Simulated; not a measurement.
Reactions of `C[SiH](S)O[SiH3]`.

Program: an electronic-structure code. Geometries: PBE0-D4/def2-TZVP. ΔE: electronic, gas phase. CCSD(T)/CBS is the MP2 limit (def2-TZVPP, def2-QZVPP) plus CCSD(T) − MP2 in def2-TZVPP, frozen cores. This one scheme is used for every species. Functionals use def2-TZVPP. B3LYP here is the variant with VWN-RPA as its local correlation; programs differ in this. For Ge outer-core shells are correlated without core-valence functions, which leaves a few kJ/mol of doubt a bond. Scalar relativity is left out up to krypton. One conformer a species, not always the lowest.

```csv
reaction,CCSD(T)/CBS(def2) (kJ/mol)
`C[SiH](S)O[SiH3]` + `OCCO` → `OCCO[SiH3]` + `C[SiH](O)S`,15
`C[SiH](S)O[SiH3]` + `F[SiH2][GeH3]` → `F[SiH2][GeH2][SiH3]` + `C[SiH](O)S`,?
`C[SiH](S)O[SiH3]` + `[CH3][AlH][OH]` → `[CH3][AlH][O][SiH3]` + `C[SiH](O)S`,-4
`C[SiH](S)O[SiH3]` → `C[Si](O)([SiH3])S`,108
`C[SiH](S)O[SiH3]` → `C[SiH](O)S` + `[SiH2]`,339
`C[SiH](S)O[SiH3]` + H₂O → `C[SiH](O)S` + silanol,?
`C[SiH](S)O[SiH3]` + `C#CC(F)(F)F` → `[SiH3]O[SiH2]S` + `CC#CC(F)(F)F`,23
`C[SiH](S)O[SiH3]` → CH₃SH + `[SiH]O[SiH3]`,?
`C[SiH](S)O[SiH3]` → `CO[SiH]([SiH3])S`,210
`C[SiH](S)O[SiH3]` + CH₄ → `C[SiH](C)O[SiH3]` + H₂S,72
```

Q: Fill in the missing values. (An estimate is asked.)

A: the program gave: `C[SiH](S)O[SiH3]` + `F[SiH2][GeH3]` → `F[SiH2][GeH2][SiH3]` + `C[SiH](O)S`: +79.1 kJ/mol; `C[SiH](S)O[SiH3]` + H₂O → `C[SiH](O)S` + silanol: +21.8 kJ/mol; `C[SiH](S)O[SiH3]` → CH₃SH + `[SiH]O[SiH3]`: +329.4 kJ/mol.

Largest T1 diagnostic: 0.014, for `[SiH]O[SiH3]`.

Wall times of runs on species here (3 to 15 atoms): PBE0-D4/def2-TZVPP single point (21 runs), 0.2 to 14 s each on 2 to 4 threads, plus one NVIDIA H100 GPU for one of the runs; PBE0-D4/def2-TZVP vibrational analysis (15 runs), 0.8 s to 10 min each on 2 to 4 threads. They ran on various AMD EPYC, Arm Neoverse and Intel Xeon processors (where recorded). Some hosts and some GPUs were shared, and the program was a development build.
